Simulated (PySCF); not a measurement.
Members of one series of related molecules.

All values: PBE0/pcSseg-1 (PySCF) at GFN2-xTB geometries, gas phase, one conformer each.

Task: Rank by HOMO–LUMO gap, lowest first.
A. `N[SiH2][Si@](C)(O)[C@H](O[SiH3])C`
B. `C=C[C@@H](C)[Si@](C)(O)[SiH2]N`
C. `C=N[C@@H](C)[Si@](C)(O)[SiH2]N`

Result: C (6.51 eV), B (6.67 eV), A (7.01 eV).

All values together:

```tsv
SMILES	change	formula	μ (D)	HOMO (eV)	LUMO (eV)	lowest IAO charge (e)	highest IAO charge (e)	lowest Hirshfeld charge (e)	highest Hirshfeld charge (e)
CC[Si@](C)(O)[SiH2]N	parent	C3H13NOSi2	0.78	-7.03	0.03	-0.837 (N)	+1.008 (Si)	-0.314 (O/N)	+0.366 (Si)
C=N[C@@H](C)[Si@](C)(O)[SiH2]N	H on C replaced by N=CH2	C4H14N2OSi2	1.41	-6.81	-0.30	-0.848 (N)	+1.004 (Si)	-0.328 (N)	+0.366 (Si)
C=C[C@@H](C)[Si@](C)(O)[SiH2]N	H on C replaced by vinyl	C5H15NOSi2	0.84	-6.93	-0.27	-0.838 (N)	+1.003 (Si)	-0.318 (N)	+0.367 (Si)
C[C@@H](O[SiH3])[Si@@](C)(O)[SiH2]N	H on C replaced by OSiH3	C3H15NO2Si3	0.76	-7.09	-0.08	-0.840 (N)	+1.008 (Si)	-0.317 (N)	+0.377 (Si)
C[C@@H](CO)[Si@](C)(O)[SiH2]N	H on C replaced by CH2OH	C4H15NO2Si2	2.54	-7.13	-0.18	-0.815 (N)	+0.980 (Si)	-0.311 (O)	+0.360 (Si)
CC(C)[Si@@](C)(O)[SiH2]N	H on C replaced by CH3	C4H15NOSi2	1.88	-6.98	-0.05	-0.843 (N)	+0.990 (Si)	-0.325 (N)	+0.362 (Si)
```

Conformers: `[CH3:1][CH2:2][Si@:3]([CH3:4])([OH:5])[SiH2:6][NH2:7]` with C1–C2–Si3–C4 -69°, C2–Si3–O5–H 166°, C2–Si3–Si6–N7 16°, Si3–Si6–N7–H -176° and 46°; `[CH2:1]=[N:2][C@@H:3]([CH3:4])[Si@:5]([CH3:6])([OH:7])[SiH2:8][NH2:9]` with C1–N2–C3–C4 -14°, N2–C3–Si5–C6 -78°, C3–Si5–O7–H 176°, C3–Si5–Si8–N9 -43°, Si5–Si8–N9–H 33° and 175°; `[CH2:1]=[CH:2][C@@H:3]([CH3:4])[Si@:5]([CH3:6])([OH:7])[SiH2:8][NH2:9]` with C1–C2–C3–C4 -11°, C2–C3–Si5–C6 177°, C3–Si5–O7–H 172°, C3–Si5–Si8–N9 -6°, Si5–Si8–N9–H 46° and -176°; `[CH3:1][C@@H:2]([O:3][SiH3:4])[Si@@:5]([CH3:6])([OH:7])[SiH2:8][NH2:9]` with C1–C2–O3–Si4 -66°, C1–C2–Si5–C6 170°, C2–Si5–O7–H -43°, C2–Si5–Si8–N9 -70°, Si5–Si8–N9–H 180° and -42°; `[CH3:1][C@@H:2]([CH2:3][OH:4])[Si@:5]([CH3:6])([OH:7])[SiH2:8][NH2:9]` with C1–C2–C3–O4 -163°, C2–C3–O4–H -72°, C1–C2–Si5–C6 56°, C2–Si5–O7–H 61°, C2–Si5–Si8–N9 59°; `[CH3:1][CH:2]([CH3:3])[Si@@:4]([CH3:5])([OH:6])[SiH2:7][NH2:8]` with C1–C2–Si4–C5 78°, C2–Si4–O6–H -63°, C2–Si4–Si7–N8 86°, Si4–Si7–N8–H 174° and -48°.

Task: Give the shifts from the parent, `CC[Si@](C)(O)[SiH2]N`.

Result: 
```tsv
SMILES	change in μ (D)	change in HOMO (eV)	change in LUMO (eV)
C=N[C@@H](C)[Si@](C)(O)[SiH2]N	+0.63	+0.22	-0.33
C=C[C@@H](C)[Si@](C)(O)[SiH2]N	+0.06	+0.10	-0.30
C[C@@H](O[SiH3])[Si@@](C)(O)[SiH2]N	-0.02	-0.06	-0.11
C[C@@H](CO)[Si@](C)(O)[SiH2]N	+1.76	-0.10	-0.21
CC(C)[Si@@](C)(O)[SiH2]N	+1.10	+0.05	-0.08
```

Cost: 6 timed runs behind this (PBE0/pcSseg-1 NMR shielding; inputs of 20 to 24 atoms) needed 78 s to 2.5 min of wall time each (median 1.9 min), on one thread of Arm Neoverse N1. The hosts were shared with other jobs, which can slow a run.
